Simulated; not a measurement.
Reactions of `ClBB[SeH]`.

Computed with an electronic-structure code on PBE0-D4/def2-TZVP structures; ΔE is electronic, products minus reactants. CCSD(T)/CBS is the MP2 limit (def2-TZVPP, def2-QZVPP) plus CCSD(T) − MP2 in def2-TZVPP, frozen cores. This one scheme is used for every species. Functionals use def2-TZVPP. B3LYP here is the variant with VWN-RPA as its local correlation; programs differ in this. For Ge, Se outer-core shells are correlated without core-valence functions, which leaves a few kJ/mol of doubt a bond. Scalar relativity is left out up to krypton. Each species was taken in one conformer, which may not be the lowest.

| reaction | B3LYP-D4 (kJ/mol) |
| --- | --- |
| `ClBB[SeH]` + H₂O → `OBCl` + `B[SeH]` | -156 |
| `ClBB[SeH]` + `C=C[SiH3]` → `C=CB[SeH]` + `[SiH3]BCl` | -15 |
| `ClBB[SeH]` + NH₃ → `NB[SeH]` + `BCl` | -122 |
| `ClBB[SeH]` + `C=CCN` → `C=C([SeH])CN` + `BBCl` | 115 |
| `ClBB[SeH]` + `C[SiH2]OCO` → `OCOB[SeH]` + `C[SiH2]BCl` | -9 |
| `ClBB[SeH]` + `BC` → `BCBCl` + `B[SeH]` | -29 |
| `ClBB[SeH]` + `FC(F)(F)F` → `FC(F)(F)[SeH]` + `FBBCl` | -7 |
| `ClBB[SeH]` + `B[SiH](F)Cl` → `B[SiH](F)BCl` + `ClB[SeH]` | 33 |
| `ClBB[SeH]` + `Cl[SiH]1C[SiH2]1` → `ClB[SiH]1C[SiH2]1` + `ClB[SeH]` | -7 |
| `ClBB[SeH]` + `[OH][GeH]([F])[SH]` → `[OH][GeH]([SH])[SeH]` + `FBBCl` | -30 |

Problem. Give the CCSD(T)/CBS values in the same order. (An estimate is asked.)

Solution. The calculation gave: -151, -14, -119, 120, -8, -33, 1, 34, -6, -24 kJ/mol.

Largest T1 diagnostic: 0.015, for `ClB[SiH]1C[SiH2]1`.

Wall times of runs on species here (3 to 13 atoms): PBE0-D4/def2-TZVPP single point (28 runs), 0.2 to 6.5 s each; PBE0-D4/def2-TZVP vibrational analysis (24 runs), 0.8 s to 2.9 min each. They ran on 2 to 4 threads of various AMD EPYC, Arm Neoverse and Intel Xeon processors (where recorded). Some hosts were shared, and the program was a development build.
